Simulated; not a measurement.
Results of a calculation; reference values are marked as such.
These are the eigenvalues of the occupied orbitals of an atom or ion with whole-number occupations (eV). Code: a radial shooting solver on a logarithmic mesh with Libxc functionals. Model: Dirac Kohn-Sham, PBE, spin-unpolarised, spherical densities, point nucleus.

orbital  eigenvalue
1s1/2     -132045.6
2s1/2     -25195.81
2p1/2     -24325.13
2p3/2     -19322.69
3s1/2     -6492.803
3p1/2     -6099.295
3p3/2     -4930.474
3d3/2     -4325.305
3d5/2     -4096.019
4s1/2     -1730.881
4p1/2     -1551.280
4p3/2     -1238.421
4d3/2     -958.1880
4d5/2     -901.8515
4f5/2     -532.8169
4f7/2     -517.4880
5s1/2     -420.3488
5p1/2     -347.9668
5p3/2     -269.1489
5d3/2     -163.9531
5d5/2     -152.1665
6s1/2      -87.4456
6p1/2      -65.4059
6p3/2      -51.6679
5f5/2      -38.4366
5f7/2      -36.7732
7s1/2      -25.5040

Which element is it, and in what charge state? The configuration may be excited. Open shells, if any, fill j = l - 1/2 first.

Answer. Z = 97, berkelium, charge +3: Bk3+ in [Rn] 5f7 7s1. The list shows which subshells hold electrons but not how many an open one holds; the 1s level, -4852.6 hartree, gives Z - s = 98.5 by -(Z - s)^2/2, which with screening and relativity narrows Z to a few neighbours, and the depths of the outer levels then fix element, charge and occupations together.

Run time: the calculation behind this needed 0.12 s on one thread (processor not recorded).
